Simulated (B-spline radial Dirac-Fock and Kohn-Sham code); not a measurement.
**Elastic scattering of 86.8 eV electrons by the Cf atom**

These are calculated numbers from a radial B-spline solver; the model is relativistic (Dirac) partial waves in the static field of the Dirac-Fock atom with Furness-McCarthy exchange, without polarisation or absorption potentials. Below a few hundred eV the neglected polarisation potential matters, most of all at small angles.

```
θ (°)  dσ/dΩ (a₀²/sr)  Sherman function
    5             150             0.005
   10            92.6             0.011
   15            44.8             0.022
   20            17.9             0.037
   25            5.69             0.052
   30            1.25             0.011
   35           0.273            -0.600
   40           0.526            -0.459
   45           0.892            -0.270
   50           0.957            -0.198
   55           0.729            -0.155
   60           0.397            -0.082
   65           0.153             0.237
   70          0.0844             0.981
   75           0.155             0.655
   80           0.259             0.355
   85           0.299             0.194
   90           0.245             0.027
   95           0.156            -0.327
  100           0.141            -0.737
  105           0.294            -0.479
  110           0.637            -0.244
  115            1.09            -0.133
  120            1.48            -0.077
  125            1.65            -0.043
  130            1.49            -0.018
  135            1.03             0.007
  140           0.463             0.051
  145          0.0649             0.319
  150           0.116             0.020
  155           0.786            -0.029
  160            2.05            -0.022
  165            3.69            -0.015
  170            5.31            -0.010
  175            6.51            -0.005
```

The total elastic cross section is 36.0 a₀², the first transport cross section 11.5 a₀² and the second, weighted with (3/2) sin²θ, 8.67 a₀². The mean deflection is ⟨1 − cos θ⟩ = 0.320, and 16 % of the collisions scatter beyond 90°.

On this grid of angles the cross section has minima near 35°, 70°, 100°, 145°, from interference among the few low partial waves with large phase shifts.

Phase shifts modulo π (rad) for κ = −1 to −5: 0.260, 0.708, 0.892, 0.342, 1.182.
